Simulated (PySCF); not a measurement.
## GeH2: computed shieldings and shifts

GeH2, point group C2v.

Bonds (- single, = double, # triple, : aromatic): none between heavy atoms. Ge1 carries H2, H3.

GIAO calculations in PySCF 2.14.0 with density-fitted response routines on the PBE0-D3(BJ)/def2-SVP structure: isolated species, non-relativistic, equivalent atoms averaged; basis pcSseg-1 (pcSseg-2 on Ge).

(1) Give the isotropic shieldings (ppm) with B3LYP, PBE, PBE0.

(2) And the chemical shifts, against references computed in the same way?

(3) Which part of the shielding of Ge1 depends on the functional?

(4) What couplings does PBE/pcJ-1 (pcSseg-1 on Ge) give?

Results:

(1) 
| atoms | environment | B3LYP | PBE | PBE0 |
| --- | --- | --- | --- | --- |
| Ge1 | germanium bonded to 2 H | -521 | -548 | -404 |
| H2/H3 | hydrogen on a germanium | 17.58 | 17.07 | 17.49 |
| HOMO–LUMO gap (eV) | – | 3.42 | 1.93 | 3.84 |

(2) 
```
atoms  nucleus, reference  B3LYP    PBE   PBE0
H2/H3        $^{1}$H, TMS  13.80  14.13  13.77
```

(3) Diamagnetic: B3LYP 2756, PBE 2756, PBE0 2756 ppm; paramagnetic: B3LYP -3277, PBE -3304, PBE0 -3160 ppm. The diamagnetic part, set mainly by inner electrons, hardly moves; the paramagnetic part goes with low-lying magnetically allowed excitations and carries the spread.

(4) $^{2}J$(H2,H3) = -9.2 Hz (averaged over equivalent pairs; isotopes $^{1}$H).

Relativistic effects, spin–orbit coupling among them, are left out; they matter for Ge and for the light atoms bonded to it.

Wall time of the runs with 3 atoms in the input: B3LYP/pcSseg-1 Ge:pcSseg-2 NMR shielding, 0.8 s; PBE/pcJ-1 Ge:pcSseg-1 indirect spin-spin coupling, 1 s; PBE/pcSseg-1 Ge:pcSseg-2 NMR shielding, 1.4 s; PBE0/pcSseg-1 Ge:pcSseg-2 NMR shielding, 1.9 s. They ran on one thread (processor not recorded). The times give a sense of scale, and aren't a controlled comparison.
